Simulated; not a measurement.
Coupled-cluster diagnostics for ZnMe(SMe) (C2H6SZn).

Geometry of the singlet (PBE-D4/def2-SVP):

```xyz
10

Zn    0.790   -0.331    0.265
C     2.216    0.978    0.406
H     1.979    1.747    1.169
H     2.384    1.492   -0.562
H     3.167    0.486    0.701
S    -0.795   -1.841    0.118
C    -2.199   -0.780   -0.436
H    -2.455    0.004    0.303
H    -3.077   -1.446   -0.542
H    -2.010   -0.309   -1.421
```

Correlated methods freeze 16 core orbitals.

Task: Estimate the CCSD(T) correlation energy, the shares of MP2 and (T), T1 and the reference's ⟨S²⟩ for: charge 0, singlet, own geometry in def2-TZVP; and the rough time on 4 threads of Arm Neoverse V1 on a shared host.

Result: 
```
                          state      basis  correlation (eV)  MP2 share (%)  (T) share (%)     T1  ⟨S²⟩ (pure)  wall time
charge 0, singlet, own geometry  def2-TZVP           -26.803           95.9            3.4  0.013  0.00 (0.00)       43 s
```
Customary marks for T1 are 0.02 (closed shells), 0.045 (open shells) and about 0.05 (3d metals). T1 stays under 0.02 throughout.
